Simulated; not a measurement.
Results of a calculation; reference values are marked as such.
Sr2+, 36 electrons, occupied as [Ar] 3d9 4s2 4p6 5s1 (not the ground configuration). Code: a radial shooting solver on a logarithmic mesh with Libxc functionals. Model: scalar-relativistic Kohn-Sham, LDA (Slater exchange, Perdew-Wang correlation), spin-polarised, spherical densities, finite nucleus; open shells are filled with parallel spins first (spin-orbit coupling, left out, can overturn this in heavy ions); Fermi nuclear charge, rms radius 4.224 fm.

Unscreened Slater integrals over Kohn-Sham orbitals (cm^-1). They are taken over the spin-up orbitals.

F0(5s,5s): 60504
F0(5s,4p): 74769
G1(5s,4p): 6418.8
F0(5s,4s): 75884
G0(5s,4s): 4067.0
F0(5s,3d): 81666
G2(5s,3d): 2230.4
F0(4p,4p): 135930
F2(4p,4p): 71406
F0(4p,4s): 143560
G1(4p,4s): 96854
F0(4p,3d): 176490
F2(4p,3d): 39795
G1(4p,3d): 12938
G3(4p,3d): 12355
F0(4s,4s): 152830
F0(4s,3d): 194830
G2(4s,3d): 16316
F0(3d,3d): 412520
F2(3d,3d): 201450
F4(3d,3d): 127590

Derived for the open shells (J is the average intra-shell exchange parameter used in DFT+U). 3d: Racah B = F2/49 - 5 F4/441 = 2665 cm^-1, C = 35 F4/441 = 10130 cm^-1, C/B = 3.80, F4/F2 = 0.633, J = (F2 + F4)/14 = 23500 cm^-1.

Cost: the calculation behind this took 0.14 s of wall time on one thread (processor not recorded).
